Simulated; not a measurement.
CH6Al2BF: where a starting geometry ends

The starting geometry of this gas-phase singlet was optimised with GFN2-xTB.

```xyz
11

C    -0.2828   -0.2486   -1.2809
Al   -0.6647   -1.1391    0.5464
Al   -0.2129    1.4203   -0.0917
B     0.8201   -1.2425   -1.2879
F     0.9496   -1.8230    0.1086
H    -1.5504   -2.3006    1.0040
H    -1.5478    2.2113   -0.0166
H     1.5405   -1.7671   -2.0380
H    -0.6731    0.0862   -2.2480
H     1.0971    2.1650    0.2926
H    -0.3451    0.0670    1.6258
```

Question: Predict what becomes of its bonds when it is optimised with BLYP-D3(BJ)/def2-SVP.

Answer: A new bond forms, giving a structure with F5 bridging B4 and Al2, H11 bridging Al3 and Al2, given below by its coordinates. Contacts that close: Al3–H11 (2.19 → 1.90 Å).

The energy falls by 0.35 eV over 12 steps:

```
step  E − E(last) (eV)
   1             0.347
   2             0.109
   3             0.036
   5             0.005
   6             0.002
   7             0.001
   8             0.000
  10             0.000
  11             0.000
  12             0.000
```

Final geometry (Å):

```yaml
atoms:
  - { symbol: C, position_ang: [-0.3595, -0.3092, -1.2488] }
  - { symbol: Al, position_ang: [-0.7716, -1.1667, 0.4855] }
  - { symbol: Al, position_ang: [-0.1760, 1.3554, -0.0286] }
  - { symbol: B, position_ang: [0.8646, -1.1401, -1.2902] }
  - { symbol: F, position_ang: [1.0877, -1.6885, 0.1089] }
  - { symbol: H, position_ang: [-1.6017, -2.3495, 1.1103] }
  - { symbol: H, position_ang: [-1.4734, 2.2777, -0.0610] }
  - { symbol: H, position_ang: [1.6829, -1.5725, -2.0602] }
  - { symbol: H, position_ang: [-0.8936, -0.0585, -2.1785] }
  - { symbol: H, position_ang: [1.2812, 1.8807, 0.3349] }
  - { symbol: H, position_ang: [-0.5101, 0.2001, 1.4417] }
```

The end wasn't checked by frequencies. Run with an electronic-structure code, 21 s on 2 threads of Arm Neoverse V2, on a shared host.
